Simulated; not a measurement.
Dispersion coefficients C6 (hartree bohr^6) between ground-configuration atoms and ions, from the Casimir-Polder integral (3/pi) of alpha_A(iw) alpha_B(iw). Method: scalar-relativistic Kohn-Sham, LDA (Slater exchange, VWN5 correlation), spin-polarised, spherical densities, finite nucleus; open shells are filled with parallel spins first (spin-orbit coupling, left out, can overturn this in heavy ions); Fermi nuclear charge, rms radius of each element as measured or else 0.836 A^(1/3) + 0.57 fm; computed with a radial shooting solver on a logarithmic mesh with Libxc functionals. Response by self-consistent Sternheimer equations with the Hartree and adiabatic LDA kernel, the relativistic mass of each level held fixed and spin-orbit coupling left out. For heavy and open-shell atoms this level of theory can miss by tens of per cent.

\begin{tabular}{lrrrrrrrrr}
C6 & Ho & Co3+ & Bk & Pd & Xe & K+ & Pb3+ & Sb2+ & N+ \\ \hline
Ho & 1999 &  &  &  &  &  &  &  &  \\
Co3+ & 56.51 & 4.545 &  &  &  &  &  &  &  \\
Bk & 1898 & 59.03 & 1816 &  &  &  &  &  &  \\
Pd & 601.6 & 26.38 & 593.4 & 218.6 &  &  &  &  &  \\
Xe & 668.9 & 31.86 & 668.0 & 256.5 & 306.3 &  &  &  &  \\
K+ & 158.3 & 10.08 & 162.3 & 68.60 & 83.20 & 24.68 &  &  &  \\
Pb3+ & 220.4 & 14.27 & 225.6 & 94.45 & 113.7 & 33.83 & 47.09 &  &  \\
Sb2+ & 360.6 & 18.50 & 361.9 & 141.5 & 169.2 & 46.94 & 64.57 & 94.10 &  \\
N+ & 100.0 & 5.705 & 101.5 & 41.33 & 49.86 & 14.31 & 19.58 & 27.89 & 8.399 \\
\end{tabular}

Static polarisabilities (bohr^3): Ho ([Xe] 4f11 6s2) 140.1, Co3+ ([Ar] 3d6) 1.878, Bk ([Rn] 5f9 7s2) 123.8, Pd ([Kr] 4d10) 30.04, Xe ([Xe]) 28.72, K+ ([Ar]) 5.741, Pb3+ ([Xe] 4f14 5d10 6s1) 8.271, Sb2+ ([Kr] 4d10 5s2 5p1) 15.06, N+ ([He] 2s2 2p2) 3.883. The combination rule 2 Ca Cb / ((alpha_b/alpha_a) Ca + (alpha_a/alpha_b) Cb) gives 39.39 for Pd-N+, against 41.33 from the integral.

Timing: 9 timed runs behind this took 0.28 to 2.8 s of wall time each (median 1.5 s), on one thread (processor not recorded).
